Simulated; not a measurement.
Species: No3+. Configuration: [Rn] 5f13. Calculated with a radial shooting solver on a logarithmic mesh with Libxc functionals: scalar-relativistic Kohn-Sham, PBEsol, spin-polarised, spherical densities, point nucleus; open shells are filled with parallel spins first (spin-orbit coupling, left out, can overturn this in heavy ions).

Normalised radial functions P(r) = r R(r), r in bohr:

| r | 6p up |
|---|---|
| 0.001372 | 0.0056 |
| 0.001584 | 0.0070 |
| 0.00183 | 0.0087 |
| 0.002113 | 0.0109 |
| 0.002441 | 0.0136 |
| 0.002841 | 0.0171 |
| 0.003281 | 0.0212 |
| 0.00379 | 0.0262 |
| 0.004377 | 0.0323 |
| 0.005095 | 0.0401 |
| 0.005884 | 0.0490 |
| 0.006795 | 0.0595 |
| 0.007848 | 0.0718 |
| 0.009063 | 0.0858 |
| 0.01055 | 0.1025 |
| 0.01219 | 0.1195 |
| 0.01407 | 0.1373 |
| 0.01625 | 0.1546 |
| 0.01892 | 0.1706 |
| 0.02185 | 0.1813 |
| 0.02524 | 0.1849 |
| 0.02914 | 0.1782 |
| 0.03366 | 0.1579 |
| 0.03918 | 0.1190 |
| 0.04525 | 0.0645 |
| 0.05226 | -0.0053 |
| 0.06036 | -0.0844 |
| 0.07026 | -0.1662 |
| 0.08115 | -0.2263 |
| 0.09371 | -0.2517 |
| 0.1082 | -0.2273 |
| 0.125 | -0.1461 |
| 0.1455 | -0.0074 |
| 0.168 | 0.1469 |
| 0.1941 | 0.2810 |
| 0.2241 | 0.3474 |
| 0.2609 | 0.3046 |
| 0.3013 | 0.1507 |
| 0.348 | -0.0794 |
| 0.4019 | -0.3166 |
| 0.4642 | -0.4778 |
| 0.5404 | -0.4915 |
| 0.6241 | -0.3327 |
| 0.7207 | -0.0404 |
| 0.8323 | 0.3109 |
| 0.969 | 0.6509 |
| 1.119 | 0.8733 |
| 1.292 | 0.9659 |
| 1.493 | 0.9329 |
| 1.724 | 0.8048 |
| 2.007 | 0.6142 |
| 2.318 | 0.4261 |
| 2.676 | 0.2646 |
| 3.091 | 0.1458 |
| 3.598 | 0.0671 |
| 4.156 | 0.0274 |
| 4.799 | 0.0093 |

6p up: eigenvalue -54.884 eV, 4 radial nodes at r = 0.0517, 0.147, 0.332, 0.733 bohr, <r> = 1.50 bohr, 90 % of the charge inside 2.16 bohr.

The run behind this took 0.52 s on one thread (processor not recorded).
